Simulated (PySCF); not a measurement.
Input for PySCF:
```python
from pyscf import gto, scf, dft

mol = gto.M(
    atom='''
N    -0.00000000   -0.00000000   -0.56106207
O     0.00000000    0.00000000    0.49092931
''',
    basis='def2-sv(p)',
    charge=1,
    verbose=4,
)

mf = dft.RKS(mol)
mf.xc = 'pbe0'
mf.kernel()
```

**Question.** What does this run give for the nuclear repulsion energy, total energy, HOMO-LUMO gap?

**Answer.** 
```yaml
nuclear_repulsion_energy: 28.1694 Eh
total_energy: -258.590695 Ry
HOMO-LUMO gap: 12.28 eV
```
